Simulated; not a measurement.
Results of a calculation; reference values are marked as such.
Question: The mean radii <r> (bohr) of the occupied orbitals of an atom or ion are listed with their occupations. Code: a radial shooting solver on a logarithmic mesh with Libxc functionals. Model: Dirac Kohn-Sham, PBEsol, spin-unpolarised, spherical densities, point nucleus.

orbital  occ.      <r>
1s1/2       2  0.01119
2s1/2       2  0.04610
2p1/2       2  0.03660
2p3/2       4  0.04864
3s1/2       2   0.1211
3p1/2       2   0.1130
3p3/2       4   0.1345
3d3/2       4   0.1151
3d5/2       6   0.1211
4s1/2       2   0.2607
4p1/2       2   0.2575
4p3/2       4   0.2978
4d3/2       4   0.2904
4d5/2       6   0.3017
4f5/2       6   0.2827
4f7/2       8   0.2880
5s1/2       2   0.5248
5p1/2       2   0.5387
5p3/2       4   0.6224
5d3/2       4   0.6732
5d5/2       6   0.7009
6s1/2       2    1.141
6p1/2       2    1.258
6p3/2       4    1.531
5f5/2       6   0.9284
5f7/2       8   0.9583
7s1/2       2    3.017
6d3/2     0.4    2.347
6d5/2     0.6    2.521

Name the element and its charge. Open shells, if any, are shared by 2j + 1.

Answer: Z = 104, rutherfordium, charge +1: Rf+ in [Rn] 5f14 6d1 7s2. The 1s radius gives Z: for a bare nucleus <r> = (2 gamma + 1)/(2Z) with gamma = sqrt(1 - (Z/c)^2), 0.01107 bohr for Z = 104, and screening makes it slightly larger (0.01119 here). The occupations add up to 103, and the charge is Z minus that.

The run behind this took 0.23 s of wall time on one thread (processor not recorded).
